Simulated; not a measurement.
The numbers below are computed, except where a source is named.
The hafnium ion Hf+, configuration [Xe] 4f14 5d1 6s2.

Code: a radial shooting solver on a logarithmic mesh with Libxc functionals. Model: scalar-relativistic Kohn-Sham, r2SCAN, spin-polarised, spherical densities, finite nucleus; open shells are filled with parallel spins first (spin-orbit coupling, left out, can overturn this in heavy ions); meta-GGA in the generalised Kohn-Sham scheme; Fermi nuclear charge, rms radius 5.347 fm.

Energy parts (hartree):
| part | energy |
|---|---|
| total | -15077.5202 |
| kinetic | 16515.9732 |
| electron-nucleus | -37168.7386 |
| Hartree | 5883.0506 |
| exchange-correlation | -307.8054 |

Orbitals (lengths in bohr, moments of r in powers of bohr):
orbital  occ.  eigenvalue (hartree)      <r^2>
1s down     1             -2402.076  0.0004953
1s up       1             -2402.076  0.0004953
2s up       1             -412.0128   0.007640
2s down     1             -412.0108   0.007640
2p up       3             -361.7347   0.006286
2p down     3             -361.7333   0.006286
3s down     1             -94.49377    0.04966
3s up       1             -94.49344    0.04966
3p down     3             -79.39977    0.05034
3p up       3             -79.39958    0.05034
3d up       5             -61.50426    0.04189
3d down     5             -61.50354    0.04189
4s up       1             -19.51043     0.2476
4s down     1             -19.50967     0.2476
4p up       3             -14.53711     0.2816
4p down     3             -14.53655     0.2816
4d up       5              -8.07677     0.3325
4d down     5              -8.07597     0.3325
5s up       1              -2.88015      1.453
5s down     1              -2.86451      1.442
5p up       3              -1.69903      2.021
5p down     3              -1.67475      1.999
4f up       7              -0.97470     0.5907
4f down     7              -0.97082     0.5836
6s up       1              -0.44829      10.80
6s down     1              -0.42868      11.38
5d up       1              -0.40408      5.503
5d down     0              -0.37059      5.761
6p up       0              -0.25232      17.07
6p down     0              -0.24359      17.33

The highest occupied level is 5d up at -10.995 eV. The density falls to 0.001 e/bohr^3 at r = 4.60 bohr. The electron density at the nucleus is 1.282e+06 e/bohr^3 (large components only). The spin density at the nucleus is 1.620 e/bohr^3 (1s 0.060, 2s -0.381, 3s 0.200, 4s 0.522, 5s -5.676, 6s 6.894). Spin moment in Bohr magnetons: 1. For comparison, the ionisation energy in NIST's Atomic Spectra Database is 14.61 eV (theoretical). In exact Kohn-Sham theory the highest level is minus the ionisation energy, but local and semilocal functionals leave it too shallow, through self-interaction and a potential that decays too fast; potentials with the right tail come closer.

Cost: the run behind this took 0.31 s on one thread (processor not recorded).
